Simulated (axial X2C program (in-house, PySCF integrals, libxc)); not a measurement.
## Which molecule has these constants?

Computed with an in-house relativistic program for diatomic molecules, spin-free (one-electron X2C) or two-component (2c: spin–orbit coupling with atomic mean-field Coulomb and Gaunt terms, which also bring small scalar terms), in Dyall basis sets with cores contracted in-house; open shells are unrestricted.

A two-component PBE0 calculation in a Dyall 3-zeta basis gave Re = 1.578 Å, ωe = 2256.6 cm⁻¹, De = 2.58 eV, dipole magnitude 1.19 D, Ω = 5/2.

Which molecule is it?
A. HsH
B. FeH
C. OsH
D. RuH

C. The others have RuH 1.584 Å and 1966.0 cm⁻¹ (Ω = 3/2); HsH 1.649 Å and 2171.7 cm⁻¹ (Ω = 5/2); FeH 1.543 Å and 1748.2 cm⁻¹ (Ω = 5/2).

Each entry is the lowest single determinant of a limited PBE0 search at one distance. De goes to single-determinant-based atoms at the same level (for ions the charge split of lowest energy) and is withheld (n/a) where an atom does not fit its ground term or J level. Main or longest-lived isotopes. One determinant is a doubtful description, or other states lie close, for OsH, RuH, HsH, FeH; these need not be ground states, and all values refer to the states named. With several unpaired electrons the Ω given is that of one determinant, not necessarily of the lowest component. The functionals have no current term, which raises determinants with orbital currents.

Time and hardware: 4 timed runs behind this (inputs of 2 atoms) took 2.7 to 25 s of wall time each, on 1 to 2 threads of various Arm Neoverse processors. The hosts were shared, so the times are rough.
